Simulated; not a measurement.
Values are calculated unless marked as measured or tabulated.
Question: All-electron atom: Ac4+ in [Hg] 6p5. Code: a radial shooting solver on a logarithmic mesh with Libxc functionals. Model: Dirac Kohn-Sham, PBE, spin-unpolarised, spherical densities, finite nucleus; open shells fill j = l - 1/2 first; Fermi nuclear charge, rms radius 5.6697 fm. Some entries of the table are withheld. Estimate them.

orbital  occ.  eigenvalue (Ry)  r(max) (bohr)  <1/r> (bohr^-1)
1s1/2       2        -7849.086       0.008617            115.6
2s1/2       2        -1449.703        0.05105            29.03
2p1/2       2        -1397.606        0.03672            29.00
2p3/2       4        -1158.773        0.04527            21.93
3s1/2       2        -363.3772         0.1439            10.60
3p1/2       2        -339.4624         0.1334            10.51
3p3/2       4        -284.9297         0.1504            8.649
3d3/2       4        -246.1712         0.1160              (1)
3d5/2       6        -234.9185         0.1206              (2)
4s1/2       2        -92.19670         0.3210            4.534
4p1/2       2        -81.48639         0.3172            4.426
4p3/2       4        -67.51715         0.3507            3.785
4d3/2       4        -50.21073            (3)            3.600
4d5/2       6        -47.62023            (4)            3.464
4f5/2       6        -24.94410         0.2999            3.181
4f7/2       8        -24.29156         0.3043            3.129
5s1/2       2        -21.76071         0.6752            1.981
5p1/2       2        -17.72182         0.6977            1.869
5p3/2       4        -14.58528         0.7697            1.635
5d3/2       4         -8.67274         0.8433            1.406
5d5/2       6         -8.21670         0.8676            1.356
6s1/2       2         -5.41407          1.455           0.8417
6p1/2       2         -4.24859          1.590              (5)
6p3/2       3         -3.69627          1.764              (6)
5f5/2       0         -2.40604          1.205           0.8319
5f7/2       0         -2.36302          1.228           0.8157
6d3/2       0              (7)          2.234           0.5084
6d5/2       0              (8)          2.297           0.4948
7s1/2       0         -2.07557          3.118           0.3980
7p1/2       0         -1.71979          3.490           0.3562
7p3/2       0         -1.57616          3.784           0.3292

Answer: 
(1) 3d3/2 <1/r> (bohr^-1): 8.552
(2) 3d5/2 <1/r> (bohr^-1): 8.163
(3) 4d3/2 r(max) (bohr): 0.3393
(4) 4d5/2 r(max) (bohr): 0.3491
(5) 6p1/2 <1/r> (bohr^-1): 0.7521
(6) 6p3/2 <1/r> (bohr^-1): 0.6674
(7) 6d3/2 eigenvalue (Ry): -2.25906
(8) 6d5/2 eigenvalue (Ry): -2.19827

Time and hardware: the calculation behind this took 0.19 s on one thread (processor not recorded).
